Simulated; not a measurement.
The numbers below are computed, except where a source is named.
Problem. The mean radii <r> (bohr) of the occupied orbitals of an atom or ion are listed with their occupations. Code: a radial shooting solver on a logarithmic mesh with Libxc functionals. Model: scalar-relativistic Kohn-Sham, exchange-only PBE, spin-polarised, spherical densities, finite nucleus; Fermi nuclear charge, rms radius of each element as measured or else 0.836 A^(1/3) + 0.57 fm.

| orbital | occ. | <r> |
|---|---|---|
| 1s down | 1 | 0.01280 |
| 1s up | 1 | 0.01280 |
| 2s up | 1 | 0.05371 |
| 2s down | 1 | 0.05371 |
| 2p up | 3 | 0.05065 |
| 2p down | 3 | 0.05065 |
| 3s up | 1 | 0.1387 |
| 3s down | 1 | 0.1387 |
| 3p up | 3 | 0.1439 |
| 3p down | 3 | 0.1439 |
| 3d up | 5 | 0.1312 |
| 3d down | 5 | 0.1312 |
| 4s up | 1 | 0.2989 |
| 4s down | 1 | 0.2989 |
| 4p up | 3 | 0.3238 |
| 4p down | 3 | 0.3238 |
| 4d up | 5 | 0.3351 |
| 4d down | 5 | 0.3351 |
| 4f up | 7 | 0.3276 |
| 4f down | 7 | 0.3274 |
| 5s up | 1 | 0.6142 |
| 5s down | 1 | 0.6124 |
| 5p up | 3 | 0.6935 |
| 5p down | 3 | 0.6909 |
| 5d up | 5 | 0.8061 |
| 5d down | 5 | 0.8027 |
| 6s up | 1 | 1.341 |
| 6s down | 1 | 1.355 |
| 6p up | 3 | 1.673 |
| 6p down | 3 | 1.712 |
| 5f up | 7 | 1.220 |
| 7s up | 1 | 3.815 |
| 7s down | 1 | 4.141 |
| 6d up | 1 | 3.154 |

Name the element and its charge. Open shells, if any, are filled with parallel spins first.

Solution. Z = 96, curium, charge 0: Cm in [Rn] 5f7 6d1 7s2. The 1s radius gives Z: for a bare nucleus <r> = (2 gamma + 1)/(2Z) with gamma = sqrt(1 - (Z/c)^2), 0.01264 bohr for Z = 96, and screening makes it slightly larger (0.01280 here). The occupations add up to 96, and the charge is Z minus that.

Run time: the run behind this needed 0.41 s of wall time on one thread (processor not recorded).
